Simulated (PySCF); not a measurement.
Spectra and structures to be paired. Method used: TDDFT PBE0/def2-SVPD, vertical, gas phase, core orbitals frozen in the response in PySCF. Geometries: PBE0-D3(BJ)/def2-SVP; one conformer of each isolated species. Triplets are in the Tamm–Dancoff approximation. Atoms past krypton carry core potentials; spin–orbit coupling is left out.

A. `C#CC[Se]C`
B. `[S]([Mg][CH3])C`
C. `C=C[C@@H](C)C#N`
D. `[CH3][W]([CH3])([CH3])([CH3])=[O]`

Lowest singlet levels (six at most, fewer where fewer were computed) with oscillator strengths:

1. 276 nm (f 0.003); 234 nm (f 0.022); 218 nm (f 0.021); 205 nm (f 0.004); 202 nm (f 0.005); 196 nm (f 0.036); T1 3.96 eV
2. 171 nm (f 0.274); 168 nm (f 0.025); 167 nm (f 0.031); 164 nm (f 0.068); 159 nm (f 0.021); 155 nm (f 0.013)
3. 290 nm (f 0.026); 275 nm (f 0.005); 247 nm (f 0.037); 240 nm (f 0.022); 228 nm (f 0.360); 223 nm (f 0.004); T1 4.05 eV
4. 432 nm (f 0.009); 406 nm (f 0.007); 291 nm (f 0.012); 235 nm (f 0.002); 231 nm (f 0.014); 228 nm (f 0.002); T1 2.51 eV

Question: Match each spectrum to its molecule.

Answer: 1 = A, 2 = C, 3 = B, 4 = D.
- A: S1 at 4.49 eV, HOMO→LUMO (96%); Löwdin shares by element: HOMO selenium 73%, carbon 18% or more; LUMO selenium 50%, carbon 36% or more; HOMO -6.27 and LUMO -0.29 eV.
- B: S1 at 4.28 eV, HOMO→LUMO (97%); Löwdin shares by element: HOMO sulfur 74%, carbon 12% or more, magnesium 9%; LUMO magnesium 60%, sulfur 16%, carbon 15%; HOMO -6.35 and LUMO -0.88 eV.
- C: S1 at 7.24 eV, HOMO→LUMO (69%), HOMO-2→LUMO (16%); Löwdin shares by element: HOMO carbon 81% or more (atoms not listed hold the other 19%); LUMO carbon 68% or more, nitrogen 7% (atoms not listed hold the other 25%); HOMO -8.22 and LUMO -0.53 eV.
- D: S1 at 2.87 eV, HOMO→LUMO (99%); for S1 the Löwdin share of tungsten is 19% in HOMO and 70% in LUMO; HOMO -7.46 and LUMO -2.93 eV.

Cost: 4 timed runs behind this (TDDFT PBE0/def2-SVPD; inputs of 10 to 18 atoms) needed 37 to 96 s of wall time each, on one thread of Arm Neoverse N1 (where recorded). Some hosts were shared, so the times are rough.
